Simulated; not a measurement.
Bonds to the group Y in adamantane-like cage (HGe)3(YGe)O6. Gas-phase values, no solvent. Each species was relaxed from one start; no search for lower structures was made at this level. Strings in code marks are SMILES.

All values below come from B3LYP-D3(BJ)/def2-SVP // PBE0-D3(BJ)/def2-SVP. B3LYP has the VWN-RPA correlation part, as in Gaussian.

| species | dipole moment (D) | LUMO (eV) | HOMO (eV) |
|---|---|---|---|
| Y = ethyl (adamantane-like cage (HGe)3(ethylGe)O6) | 1.47 | -0.26 | (withheld) |
| Y = tert-butyl (adamantane-like cage (HGe)3(tert-butylGe)O6) | 1.54 | -0.28 | (withheld) |
| Y = phenyl (adamantane-like cage (HGe)3(phenylGe)O6) | 1.79 | -1.09 | -7.41 |
| Y = trifluoromethyl (adamantane-like cage (HGe)3(trifluoromethylGe)O6) | 2.00 | -0.75 | (withheld) |
| Y = 2,2,2-trifluoroethyl (adamantane-like cage (HGe)3(2,2,2-trifluoroethylGe)O6) | 1.70 | -0.50 | (withheld) |
| Y = but-3-enyl (adamantane-like cage (HGe)3(but-3-enylGe)O6) | – | -0.38 | -7.32 |

Problem. What belongs in the gaps?

Solution. 
- Y = ethyl (adamantane-like cage (HGe)3(ethylGe)O6), HOMO (eV): -8.31
- Y = tert-butyl (adamantane-like cage (HGe)3(tert-butylGe)O6), HOMO (eV): -7.98
- Y = trifluoromethyl (adamantane-like cage (HGe)3(trifluoromethylGe)O6), HOMO (eV): -8.77
- Y = 2,2,2-trifluoroethyl (adamantane-like cage (HGe)3(2,2,2-trifluoroethylGe)O6), HOMO (eV): -8.59
